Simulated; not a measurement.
Species: Pa. Configuration: [Rn] 5f3 6d1 7s1 (not the ground configuration).

Method: scalar-relativistic Kohn-Sham, LDA (Slater exchange, Perdew-Wang correlation), spin-unpolarised, spherical densities, point nucleus; computed with a radial shooting solver on a logarithmic mesh with Libxc functionals.

Energy parts (eV):
| part | energy |
|---|---|
| total | -739936.16 |
| kinetic | 867141.31 |
| electron-nucleus | -1871243.40 |
| Hartree | 276392.77 |
| exchange-correlation | -12226.84 |

Orbitals (lengths in bohr, moments of r in powers of bohr):
| orbital | occ. | eigenvalue (eV) | <r> |
|---|---|---|---|
| 1s | 2 | -112967.0 | 0.01387 |
| 2s | 2 | -21031.61 | 0.05825 |
| 2p | 6 | -17533.07 | 0.05414 |
| 3s | 2 | -5286.128 | 0.1503 |
| 3p | 6 | -4312.826 | 0.1543 |
| 3d | 10 | -3455.626 | 0.1403 |
| 4s | 2 | -1333.066 | 0.3260 |
| 4p | 6 | -1015.107 | 0.3509 |
| 4d | 10 | -690.9807 | 0.3644 |
| 4f | 14 | -345.3656 | 0.3623 |
| 5s | 2 | -290.9756 | 0.6816 |
| 5p | 6 | -193.1641 | 0.7684 |
| 5d | 10 | -89.5739 | 0.9090 |
| 5f | 3 | -0.0055 | 1.994 |
| 6s | 2 | -43.2635 | 1.520 |
| 6p | 6 | -20.4413 | 1.898 |
| 6d | 1 | -1.6827 | 3.754 |
| 7s | 1 | -3.8495 | 4.309 |

The highest occupied level is 5f at -0.006 eV. The density falls to 0.001 e/bohr^3 at r = 5.24 bohr. Summed over all electrons, <r^2> = 107.9 bohr^2, which gives a Langevin (diamagnetic) susceptibility term of -85.5 x 10^-6 cm^3/mol.

Run time: the run behind this took 0.35 s on one thread (processor not recorded).
